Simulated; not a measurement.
Values are calculated unless marked as measured or tabulated.
Species: Ts. Configuration: [Rn] 5f14 6d10 7s2 7p5 (a chosen configuration; the ground configuration is not known).

Code: a radial shooting solver on a logarithmic mesh with Libxc functionals. Model: Dirac Kohn-Sham, AM05, spin-unpolarised, spherical densities, finite nucleus; open shells fill j = l - 1/2 first; Fermi nuclear charge, rms radius 6.13 fm (estimated from 0.836 A^(1/3) + 0.57 fm).

Energy parts (eV):
total: -1455876.18
kinetic: 2196494.40
electron-nucleus: -4141406.57
Hartree: 509352.50
exchange-correlation: -20316.51

Orbitals (lengths in bohr, moments of r in powers of bohr; r(max) is where P^2 peaks):
| orbital | occ. | eigenvalue (eV) | r(max) | small-component weight |
|---|---|---|---|---|
| 1s1/2 | 2 | -216055.2 | 0.004640 | 2.31e-01 |
| 2s1/2 | 2 | -44911.22 | 0.03166 | 5.77e-02 |
| 2p1/2 | 2 | -44009.09 | 0.01978 | 5.89e-02 |
| 2p3/2 | 4 | -30000.48 | 0.03281 | 4.26e-02 |
| 3s1/2 | 2 | -12168.88 | 0.09203 | 2.03e-02 |
| 3p1/2 | 2 | -11677.49 | 0.08297 | 2.06e-02 |
| 3p3/2 | 4 | -8263.586 | 0.1080 | 1.57e-02 |
| 3d3/2 | 4 | -7443.467 | 0.08127 | 1.56e-02 |
| 3d5/2 | 6 | -6895.890 | 0.08721 | 1.47e-02 |
| 4s1/2 | 2 | -3562.492 | 0.2043 | 8.02e-03 |
| 4p1/2 | 2 | -3310.237 | 0.1979 | 8.00e-03 |
| 4p3/2 | 4 | -2322.683 | 0.2434 | 6.13e-03 |
| 4d3/2 | 4 | -1919.664 | 0.2293 | 5.89e-03 |
| 4d5/2 | 6 | -1768.710 | 0.2406 | 5.53e-03 |
| 4f5/2 | 6 | -1241.447 | 0.1951 | 5.17e-03 |
| 4f7/2 | 8 | -1196.370 | 0.1999 | 5.02e-03 |
| 5s1/2 | 2 | -973.8260 | 0.4046 | 3.13e-03 |
| 5p1/2 | 2 | -856.4304 | 0.4059 | 3.04e-03 |
| 5p3/2 | 4 | -563.2891 | 0.4897 | 2.26e-03 |
| 5d3/2 | 4 | -389.7034 | 0.5023 | 2.02e-03 |
| 5d5/2 | 6 | -349.7052 | 0.5248 | 1.87e-03 |
| 5f5/2 | 6 | -141.7834 | 0.5517 | 1.45e-03 |
| 5f7/2 | 8 | -132.6223 | 0.5634 | 1.39e-03 |
| 6s1/2 | 2 | -202.5603 | 0.7867 | 1.01e-03 |
| 6p1/2 | 2 | -156.9625 | 0.8165 | 9.15e-04 |
| 6p3/2 | 4 | -88.3955 | 1.003 | 6.08e-04 |
| 6d3/2 | 4 | -33.5453 | 1.149 | 4.13e-04 |
| 6d5/2 | 6 | -27.2764 | 1.214 | 3.63e-04 |
| 7s1/2 | 2 | -23.5210 | 1.687 | 2.03e-04 |
| 7p1/2 | 2 | -12.1592 | 1.894 | 1.44e-04 |
| 7p3/2 | 3 | -4.5234 | 2.585 | 6.55e-05 |

The highest occupied level is 7p3/2 at -4.523 eV. Summed over all electrons, <r^2> = 97.41 bohr^2, which gives a Langevin (diamagnetic) susceptibility term of -77.2 x 10^-6 cm^3/mol.

Run time: the run behind this took 0.2 s on one thread (processor not recorded).
